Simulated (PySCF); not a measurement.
Isomers of C5H13FN2Si2, mass 176.060 u with the commonest isotopes. Method: PBE0/pcSseg-1 in PySCF (dipole) on a GFN2-xTB geometry, gas phase. One conformer each, none proved a minimum here; rigid rotors.

**Question.** Order these by radius of gyration √(Σ m r²/M), smallest first.
A. `[CH3:1][NH:2][C:3]([CH3:4])([CH3:5])[Si@H:6]([C:7]#[N:8])[SiH2:9][F:10]` with C1–N2–C3–C4 -170°, N2–C3–Si6–C7 160°, C3–Si6–Si9–F10 -179°
B. `[CH3:1][NH:2][CH2:3][C@@H:4]([SiH3:5])[Si@@H:6]([F:7])[CH2:8][C:9]#[N:10]` with C1–N2–C3–C4 -164°, N2–C3–C4–Si5 35°, C3–C4–Si6–F7 -60°, C4–Si6–C8–C9 36°
C. `[CH3:1]/[N:2]=[CH:3]/[C:4]1([Si@H:5]([F:6])[NH:7][SiH3:8])[CH2:9][CH2:10]1` with N2–C3–C4–Si5 -171°, C3–C4–Si5–F6 176°, C4–Si5–N7–Si8 168°
D. `[CH3:1][N:2]1[CH2:3][CH2:4][C:5]([N:6]([SiH3:7])[SiH3:8])=[C:9]1[F:10]` with C1–N2–C3–C4 -151°, N2–C3–C4–C5 17°, C3–C4–C5–N6 172°, C1–N2–C9–C5 144°

**Answer.** D (2.391 Å), A (2.427 Å), B (2.526 Å), C (2.659 Å).

**Question.** Order these by rotational constant C, smallest first.
A. `[CH3:1][N:2]1[CH2:3][CH2:4][C:5]([N:6]([SiH3:7])[SiH3:8])=[C:9]1[F:10]` with C1–N2–C3–C4 -151°, N2–C3–C4–C5 17°, C3–C4–C5–N6 172°, C1–N2–C9–C5 144°
B. `[CH3:1][NH:2][CH2:3][C@@H:4]([SiH3:5])[Si@@H:6]([F:7])[CH2:8][C:9]#[N:10]` with C1–N2–C3–C4 -164°, N2–C3–C4–Si5 35°, C3–C4–Si6–F7 -60°, C4–Si6–C8–C9 36°
C. `[CH3:1][NH:2][C:3]([CH3:4])([CH3:5])[Si@H:6]([C:7]#[N:8])[SiH2:9][F:10]` with C1–N2–C3–C4 -170°, N2–C3–Si6–C7 160°, C3–Si6–Si9–F10 -179°
D. `[CH3:1]/[N:2]=[CH:3]/[C:4]1([Si@H:5]([F:6])[NH:7][SiH3:8])[CH2:9][CH2:10]1` with N2–C3–C4–Si5 -171°, C3–C4–Si5–F6 176°, C4–Si5–N7–Si8 168°

**Answer.** D (422.1 MHz), B (502.4 MHz), A (519.7 MHz), C (534.2 MHz).

**Question.** Order these by rotational constant B, smallest first.
A. `[CH3:1]/[N:2]=[CH:3]/[C:4]1([Si@H:5]([F:6])[NH:7][SiH3:8])[CH2:9][CH2:10]1` with N2–C3–C4–Si5 -171°, C3–C4–Si5–F6 176°, C4–Si5–N7–Si8 168°
B. `[CH3:1][NH:2][C:3]([CH3:4])([CH3:5])[Si@H:6]([C:7]#[N:8])[SiH2:9][F:10]` with C1–N2–C3–C4 -170°, N2–C3–Si6–C7 160°, C3–Si6–Si9–F10 -179°
C. `[CH3:1][N:2]1[CH2:3][CH2:4][C:5]([N:6]([SiH3:7])[SiH3:8])=[C:9]1[F:10]` with C1–N2–C3–C4 -151°, N2–C3–C4–C5 17°, C3–C4–C5–N6 172°, C1–N2–C9–C5 144°
D. `[CH3:1][NH:2][CH2:3][C@@H:4]([SiH3:5])[Si@@H:6]([F:7])[CH2:8][C:9]#[N:10]` with C1–N2–C3–C4 -164°, N2–C3–C4–Si5 35°, C3–C4–Si6–F7 -60°, C4–Si6–C8–C9 36°

**Answer.** A (530.1 MHz), D (638.9 MHz), C (705.7 MHz), B (774.3 MHz).

```json
{"SMILES": "C/N=C/C1([Si@H](F)N[SiH3])CC1", "point group": "C1", "Ia (u·Å²)": "339.50", "Ib (u·Å²)": "953.28", "Ic (u·Å²)": "1197.33", "κ": "-0.80", "μa (D)": "0.69", "μb (D)": "2.13", "μc (D)": "0.23"}
{"SMILES": "CNC[C@@H]([SiH3])[Si@@H](F)CC#N", "point group": "C1", "Ia (u·Å²)": "450.66", "Ib (u·Å²)": "790.97", "Ic (u·Å²)": "1005.88", "κ": "-0.56", "μa (D)": "0.75", "μb (D)": "0.18", "μc (D)": "1.48"}
{"SMILES": "CN1CCC(N([SiH3])[SiH3])=C1F", "point group": "C1", "Ia (u·Å²)": "324.29", "Ib (u·Å²)": "716.09", "Ic (u·Å²)": "972.48", "κ": "-0.64", "μa (D)": "0.93", "μb (D)": "1.36", "μc (D)": "0.92"}
{"SMILES": "CNC(C)(C)[Si@H](C#N)[SiH2]F", "point group": "C1", "Ia (u·Å²)": "474.97", "Ib (u·Å²)": "652.73", "Ic (u·Å²)": "946.05", "κ": "-0.09", "μa (D)": "4.31", "μb (D)": "3.88", "μc (D)": "0.23"}
```

Run times: 4 timed runs behind this (PBE0/pcSseg-1 NMR shielding; inputs of 23 atoms) needed 64 s to 2.4 min of wall time each, on one thread of various Arm Neoverse processors. The hosts were shared with other jobs, which can slow a run.
